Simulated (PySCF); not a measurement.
The aim was a calculation of CH$_{3}$Cl, charge +1, doublet, geometry from GFN2-xTB (a state made from the parent by changing its charge; the spin is typed, not shown lowest) with MP2/STO-3G run with PySCF.

Here is a job for PySCF.
```python
from pyscf import gto, scf, mp

mol = gto.M(
    atom='''
C    -1.082671   -0.021148   -0.031958
Cl    0.640655    0.012514    0.018911
H    -1.428599   -0.674423   -0.850335
H    -1.486111   -0.405169    0.919851
H    -1.480403    0.993740   -0.199249
''',
    basis='sto-3g',
    charge=1,
    spin=3,
    verbose=4,
)

mf = scf.UHF(mol)
mf.kernel()

pt = mp.MP2(mf)
pt.kernel()
print('E(MP2) = %.10f' % pt.e_tot)
mf.analyze()
```

The log (banner, timings and long lists left out):

```
PySCF version 2.14.0

[INPUT] verbose = 4
[INPUT] num. atoms = 5
[INPUT] num. electrons = 25
[INPUT] charge = 1
[INPUT] spin (= nelec alpha-beta = 2S) = 3
[INPUT] symmetry False subgroup None
[INPUT] Mole.unit = angstrom
[INPUT] Symbol           X                Y                Z      unit          X                Y                Z       unit  Magmom
[...]
nuclear repulsion = 52.3227208302594
number of shells = 11
number of NR pGTOs = 51
number of NR cGTOs = 17
basis = sto-3g
ecp = {}

******** <class 'pyscf.scf.uhf.UHF'> ********
method = UHF
initial guess = minao
damping factor = 0
level_shift factor = 0
DIIS = <class 'pyscf.scf.diis.CDIIS'>
diis_start_cycle = 1
diis_space = 8
diis_damp = 0
SCF conv_tol = 1e-09
SCF conv_tol_grad = None
SCF max_cycles = 50
direct_scf = True
direct_scf_tol = 1e-13
number electrons alpha = 14  beta = 11
Set gradient conv threshold to 3.16228e-05
init E= -493.434647083304

cycle= 1 E= -492.919442661174  delta_E= 0.515  |g|= 0.18  |ddm|= 2.65
cycle= 2 E= -492.976884681329  delta_E= -0.0574  |g|= 0.105  |ddm|= 0.543
cycle= 3 E= -492.985896575505  delta_E= -0.00901  |g|= 0.0474  |ddm|= 0.139
cycle= 4 E= -492.991338107948  delta_E= -0.00544  |g|= 0.0206  |ddm|= 0.164
cycle= 5 E= -492.992638724705  delta_E= -0.0013  |g|= 0.00603  |ddm|=  0.1
cycle= 6 E= -492.992724287305  delta_E= -8.56e-05  |g|= 0.00183  |ddm|= 0.026
cycle= 7 E= -492.992731108952  delta_E= -6.82e-06  |g|= 0.000476  |ddm|= 0.00719
cycle= 8 E= -492.992731587227  delta_E= -4.78e-07  |g|= 6.21e-05  |ddm|= 0.0021
cycle= 9 E= -492.992731593308  delta_E= -6.08e-09  |g|= 1.09e-05  |ddm|= 0.000332
cycle= 10 E= -492.992731593611  delta_E= -3.03e-10  |g|= 3.09e-06  |ddm|= 5.52e-05
Extra cycle  E= -492.992731593625  delta_E= -1.48e-11  |g|= 1.56e-06  |ddm|= 1.24e-05
converged SCF energy = -492.992731593625  <S^2> = 3.7503615  2S+1 = 4.0001808

******** <class 'pyscf.mp.ump2.UMP2'> ********
nocc = (np.int64(14), np.int64(11)), nmo = (17, 17)
E(UMP2) = -493.048292544261  E_corr = -0.0555609506354633
E(SCS-UMP2) = -493.046024571138  E_corr = -0.0532929775130172
E_corr(same-spin) = -0.0154386499033139
E_corr(oppo-spin) = -0.0401223007321494
E(MP2) = -493.0482925443
**** SCF Summaries ****
Total Energy =                        -492.992731593625422
Nuclear Repulsion Energy =              52.322720830259392
One-electron Energy =                 -774.738842378194931
Two-electron Energy =                  229.423389954310068
Two-electron Coulomb Energy =          262.814188410109352
DFT Exchange-Correlation Energy =      -33.390798455799285
**** MO energy ****
                             alpha | beta                alpha | beta
[...]
To work with the spin densities directly, `use mulliken_meta_spin()` only printing them here.

 ** Mulliken spin pop alpha/beta on meta-lowdin orthogonal AOs **
 ** Mulliken Spin Density (per AO)  **
spin_pop of  0 C 1s        0.00000
spin_pop of  0 C 2s        0.16493
spin_pop of  0 C 2px       0.59165
spin_pop of  0 C 2py       0.10034
spin_pop of  0 C 2pz       0.10058
spin_pop of  1 Cl 1s        0.00000
spin_pop of  1 Cl 2s        0.00003
spin_pop of  1 Cl 3s        0.05506
spin_pop of  1 Cl 2px       0.00011
spin_pop of  1 Cl 2py       0.00004
spin_pop of  1 Cl 2pz       0.00004
spin_pop of  1 Cl 3px       0.19544
spin_pop of  1 Cl 3py       0.79277
spin_pop of  1 Cl 3pz       0.79247
spin_pop of  2 H 1s        0.06885
spin_pop of  3 H 1s        0.06885
spin_pop of  4 H 1s        0.06885
 ** Mulliken Spin Density (per atom)  **
spin density of  0 C =      0.95750
spin density of  1 Cl =      1.83595
spin density of  2 H =      0.06885
spin density of  3 H =      0.06885
spin density of  4 H =      0.06885
 ** Mulliken pop alpha/beta on meta-lowdin orthogonal AOs **
 ** Mulliken pop       alpha | beta **
[...]
In total            14.00000 | 11.00000
 ** Mulliken atomic charges   ( Nelec_alpha | Nelec_beta ) **
charge of  0C =     -0.26616  (     3.61183      2.65433 )
charge of  1Cl =      0.84750  (     8.99422      7.15827 )
charge of  2H =      0.13955  (     0.46465      0.39580 )
charge of  3H =      0.13955  (     0.46465      0.39580 )
charge of  4H =      0.13955  (     0.46465      0.39580 )

WARN: System has nonzero charge 1; the dipole moment is origin-dependent.
Location of origin: [0. 0. 0.]

Dipole moment(X, Y, Z, Debye): -0.11561, -0.00226, -0.00341
```

Question: What went wrong, and how is it mended?

Answer: The spin was typed as 3, another state of the same parity. The run ends without an error, but with the wrong result: -493.04829 Eh against -493.42102 Eh for the correct input (233.9 kcal/mol). Signs: electrons (alpha, beta) 14, 11 in place of 13, 12; <S^2> 3.75 in place of 0.75; MP2 correlation energy -0.0556 Eh in place of -0.0611 Eh. Mend: spin=1.
```diff
     charge=1,
-    spin=3,
+    spin=1,
 )
```
